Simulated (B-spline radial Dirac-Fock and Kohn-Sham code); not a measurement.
The Ds atom: differential elastic cross section for electrons at 741 eV

Method: relativistic (Dirac) partial waves in the static field of the Dirac-Fock atom with Furness-McCarthy exchange, without polarisation or absorption potentials. Computed with a radial atomic solver.

```
θ (°)  dσ/dΩ (a₀²/sr)  Sherman function
    5            73.6            -0.002
   10            22.8            -0.003
   15            6.43             0.007
   20            3.16             0.038
   25            2.32             0.054
   30            1.59             0.046
   35           0.842             0.003
   40           0.320            -0.153
   45           0.164            -0.356
   50           0.305            -0.085
   55           0.541             0.055
   60           0.668             0.124
   65           0.594             0.187
   70           0.368             0.283
   75           0.131             0.500
   80          0.0155             0.588
   85          0.0726            -0.646
   90           0.248            -0.353
   95           0.422            -0.247
  100           0.489            -0.202
  105           0.412            -0.188
  110           0.240            -0.207
  115          0.0754            -0.319
  120         0.00587            -0.929
  125          0.0553             0.094
  130           0.172             0.055
  135           0.266             0.036
  140           0.266             0.029
  145           0.169             0.028
  150          0.0456             0.022
  155         0.00638            -0.455
  160           0.134            -0.047
  165           0.431            -0.019
  170           0.809            -0.009
  175            1.12            -0.004
```

The total elastic cross section is 12.0 a₀², the first transport cross section 3.27 a₀² and the second, weighted with (3/2) sin²θ, 4.11 a₀². The mean deflection is ⟨1 − cos θ⟩ = 0.272, and 13 % of the collisions scatter beyond 90°.

On this grid of angles the cross section has minima near 45°, 80°, 120°, 155°, from interference among the few low partial waves with large phase shifts.

Phase shifts modulo π (rad) for κ = −1 to −5: 1.107, -1.485, -0.673, 0.003, 0.673.
